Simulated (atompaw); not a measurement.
# Pa: one change to a PAW (atompaw) potential, before and after

- Element: protactinium
- Generator: atompaw 4.2.0.5
- Type: PAW
- Functional: PBE
- Relativity: scalar-relativistic
- Frozen core: [Xe] 4f14 5d10
- Valence charge: 13
- Reference configuration: 5f2 6s2 6p6 6d1 7s2 7p0
- Partial waves: 6s (bound); 7s (bound); 6p (bound); 7p (bound, empty); 6d (bound); 6d channel at 1.15 Ry; 5f (bound); 5f channel at 0.85 Ry
- Local potential: bessel scheme, radius 2.85 bohr
- Core correction: smooth core density matched at 1.95 bohr
- Augmentation charge: sinc compensation charge, radius 2.60 bohr; PAW radius 3.00 bohr; waves and projectors: bloechl

Change: wave 5f channel at 0.85 Ry becomes 5f channel at -0.09 Ry.

Cutoffs: the cutoffs (Ry, on a coarse ladder) from which the occupation-weighted sum of valence levels, in a spherical-Bessel basis at the reference potential, stays within 10 and 1 mRy of its value at 400 Ry; they do not see the model core or the augmentation charge, which bear on the density cutoff.

Question: What does the change do?

Answer: The potential gets softer (25 Ry and 35 Ry → 21 Ry and 25 Ry); the range in which the f phases agree narrows (upper end 4.9 → 0.9); neither file shows a bound ghost.

| quantity | base | changed |
| --- | --- | --- |
| cutoff, loose | 25 Ry | 21 Ry |
| cutoff, tight | 35 Ry | 25 Ry |
| loose cutoff by channel (10 mRy a level) | s 12 Ry, p 12 Ry, d 8 Ry, f 21 Ry | s 12 Ry, p 12 Ry, d 8 Ry, f 18 Ry |
| bound ghosts | none | none |
| s: phases at 3.01 bohr within 0.05 rad from the reference energy up to (Ry; the scan ends near 5) | 4.1 | 4.1 |
| p: phases at 3.01 bohr within 0.05 rad from the reference energy up to (Ry; the scan ends near 5) | to the end of the scan | to the end of the scan |
| d: phases at 3.01 bohr within 0.05 rad from the reference energy up to (Ry; the scan ends near 5) | to the end of the scan | to the end of the scan |
| f: phases at 3.01 bohr within 0.05 rad from the reference energy up to (Ry; the scan ends near 5) | 4.9 | 0.9 |
| lowest overlap eigenvalue by channel | s 0.36, p 0.52, d 0.70, f 1.00 | s 0.36, p 0.52, d 0.70, f 0.01 |

 The cutoffs see the waves, projectors and local potential, not the compensation charge or the core.

Cost: two timed runs behind this took 25 s of wall time each, on one thread (processor not recorded).
